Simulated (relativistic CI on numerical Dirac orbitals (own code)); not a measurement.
Level scheme of Fl CI

Computed by Dirac-Coulomb-Breit CI, orbitals from a KLI potential per configuration, model QED (radiative potential, 1s self-energy scaled to tabulated hydrogen-like ionisation energies up to Z = 110 and extrapolated), unscaled Slater integrals (own radial code, finite nucleus).

Configuration list (outside the closed core [Ne]): 3s2.3p2, 3s2.3p.3d, 3s.3p3, 3s2.3d2, 3p4, 3s.3p2.3d, 3p2.3d2, 3s.3p.3d2, 3p3.3d, 3s2.3d.4s, 3s2.3p.4s, 3s2.3d.4p, 3s2.3p.4p, 3s.3p.3d.4s, 3s2.3p.4d, 3p3.4s. Levels of other configurations are missing.

The lowest level is 3s2.3p2 3P_0, with 67 % of that term; Hund's rules for 3s2.3p2 give 3P with J = 0, in agreement.

```tsv
No.	Configuration	Term	J	E (Ry)	%	Next component (%)
1	3s2.3p2	3P	0	0.000	67	33 1S
2	3s2.3p2	3P	1	243.378	100	
3	3s2.3p2	1D	2	244.316	66	34 3P
4	3s.3p3(2P°)	3P°	2	267.892	48	23 5S°
5	3s.3p3(2P°)	1P°	1	270.599	23	21 3D°
6	3s2.3p.3d	3F°	2	271.137	73	19 1D°
7	3s2.3p.3d	3D°	1	278.416	36	23 1P°
8	3s.3p2(1S)<2S>.3d	3D	1	296.488	49	33 5F
9	3s.3p2(1S)<2S>.3d	3D	2	297.557	30	17 3F
10	3s2.3p.3d	3P°	2	317.204	48	35 3D°
11	3s2.3p.3d	3F°	3	317.599	46	32 1F°
12	3s.3p2(1S)<2S>.3d	3D	3	341.922	40	16 5D
13	3s.3p2(1S)<2S>.3d	3D	2	343.984	27	24 3F
14	3s2.3p2	3P	2	489.194	66	33 1D
15	3s2.3p2	1S	0	491.814	66	33 3P
16	3s.3p3(2D°)	3D°	2	509.667	50	43 5S°
17	3s.3p3(2D°)	3D°	3	512.222	95	3 3s2.3p.3d 3F°
18	3s.3p3(2P°)	3P°	0	513.161	78	22 3s2.3p.3d 3P°
19	3s.3p3(2D°)	1D°	2	514.774	47	19 3s2.3p.3d 3D°
20	3s.3p3(2P°)	3P°	1	515.224	23	19 3S°
21	3s.3p3(2P°)	3P°	1	517.251	36	25 3S°
22	3s2.3p.3d	3F°	3	519.886	50	38 1F°
23	3s2.3p.3d	3P°	0	521.562	78	22 3s.3p3 3P°
24	3s2.3p.3d	3P°	1	521.567	37	27 3D°
25	3s2.3p.3d	3D°	2	521.725	30	30 3s.3p3 1D°
26	3s.3p2(3P)<4P>.3d	5F	2	536.081	36	23 3F
27	3s.3p2(3P)<4P>.3d	5D	0	536.713	77	17 3P
28	3s.3p2(3P)<4P>.3d	5D	1	536.956	47	24 5F
29	3s.3p2(3P)<4P>.3d	5F	3	537.699	38	36 3F
30	3s.3p2(1D)<2D>.3d	3G	4	539.952	34	27 3F
31	3p4	3P	2	540.161	34	17 1D
32	3s.3p2(3P)<2P>.3d	3F	2	541.591	49	11 3P
33	3p4	1S	0	542.262	37	24 3s.3p2.3d 3P
34	3s.3p2(1D)<2D>.3d	1F	3	542.983	28	27 3G
35	3s.3p2(3P)<2P>.3d	3D	1	543.786	33	17 1P
36	3s.3p2(3P)<2P>.3d	3F	3	544.021	26	25 3D
37	3s.3p2(3P)<2P>.3d	3D	1	544.209	29	27 3P
38	3s.3p2(1D)<2D>.3d	3D	2	544.954	26	12 3F
39	3s2.3d2	3F	2	547.622	21	20 3s.3p2.3d 3F
40	3s.3p2(1D)<2D>.3d	3D	1	548.271	34	28 1P
41	3s.3p2.3d	3P	0	548.745	24	23 3p4 1S
42	3s2.3d2	3F	2	552.943	34	15 3s.3p2.3d 3F
43	3s2.3d2	3P	0	556.324	35	30 3s.3p2.3d 3P
44	3s2.3p.3d	3F°	4	560.135	99	
45	3s2.3p.3d	1D°	2	561.571	45	42 3P°
```

Energies count from the lowest computed level; ° marks odd parity. Percentages are summed over parent terms; the parents shown are those of the largest component, closed shells are left out there, and <> holds an intermediate term.

The mean weight of the leading LS term, summed over parents, in these 45 levels is 47 %, and that of the leading jj configuration (from the same eigenvectors) 86 %, so jj coupling describes them better and the LS labels are nominal.

At this charge energies of transitions that change n are usually good to better than 1 %, and those within a shell (Δn = 0) to a few per cent.

LS names give the leading component of a level, which can be under half, so a name can repeat, a term be missing and a line seem to break the LS rules.

Time and hardware: the run behind this took 0.99 s (wall time) on one thread (processor not recorded).
